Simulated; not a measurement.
Au2+, 77 electrons, occupied as [Xe] 4f14 5d7 5f2 (not the ground configuration).

Method: scalar-relativistic Kohn-Sham, PW91, spin-polarised, spherical densities, point nucleus; open shells are filled with parallel spins first (spin-orbit coupling, left out, can overturn this in heavy ions); computed with a radial shooting solver on a logarithmic mesh with Libxc functionals.

Energy parts (eV):
total: -517303.46
kinetic: 578971.30
electron-nucleus: -1284509.22
Hartree: 198104.35
exchange-correlation: -9869.89

Orbitals (lengths in bohr, moments of r in powers of bohr; <r^-3> diverges for s and p1/2; r(90%) holds 90 % of the orbital's charge):
orbital  occ.  eigenvalue (eV)  <r^-3>   <1/r>       <r^4>  r(90%)
1s down     1        -80833.44       -   95.83   4.241e-07  0.0308
1s up       1        -80833.43       -   95.83   4.241e-07  0.0308
2s up       1        -14293.76       -   22.46  0.00006218   0.110
2s down     1        -14293.51       -   22.46  0.00006218   0.110
2p up       3        -12360.64   25500   19.97  0.00005050   0.105
2p down     3        -12360.44   25500   19.97  0.00005050   0.105
3s up       1        -3402.773       -   8.326    0.002249   0.270
3s down     1        -3402.666       -   8.326    0.002249   0.270
3p up       3        -2842.211    5832   7.593    0.002474   0.277
3p down     3        -2842.094    5832   7.593    0.002473   0.277
3d up       5        -2243.955   724.2   7.146    0.001901   0.260
3d down     5        -2243.764   724.2   7.146    0.001901   0.260
4s up       1        -768.3895       -   3.568     0.05042   0.583
4s down     1        -768.1323       -   3.568     0.05042   0.583
4p up       3        -584.5960    1404   3.221     0.06750   0.629
4p down     3        -584.3552    1404   3.221     0.06745   0.629
4d up       5        -364.1183   152.4   2.887     0.09352   0.684
4d down     5        -363.8400   152.4   2.887     0.09325   0.683
5s up       1        -146.4783       -   1.467       1.310    1.32
5s down     1        -144.7507       -   1.474       1.290    1.31
4f up       7        -119.3472   29.40   2.463      0.1853   0.801
4f down     7        -118.9522   29.48   2.467      0.1816   0.797
5p up       3         -97.3164   243.0   1.254       2.350    1.53
5p down     3         -95.1712   246.8   1.261       2.315    1.52
5d up       5         -41.3885   16.71  0.9301       8.200    2.09
5d down     2         -38.8569   16.88  0.9320       8.406    2.10
6s up       0         -31.7831       -  0.5793       44.14    3.18
6s down     0         -29.7894       -  0.5686       46.22    3.23
6p up       0         -21.5252   33.33  0.4627       105.5    3.97
6p down     0         -19.9058   31.78  0.4576       101.2    3.92
5f up       2          -7.8709  0.2096  0.2965       668.0    6.35

The highest occupied level is 5f up at -7.871 eV. The configuration is held as typed, so some empty levels lie below it. Spin moment in Bohr magnetons: 5. Summed over all electrons, <r^2> = 73.93 bohr^2, which gives a Langevin (diamagnetic) susceptibility term of -58.6 x 10^-6 cm^3/mol.

The calculation behind this took 0.37 s on one thread (processor not recorded).
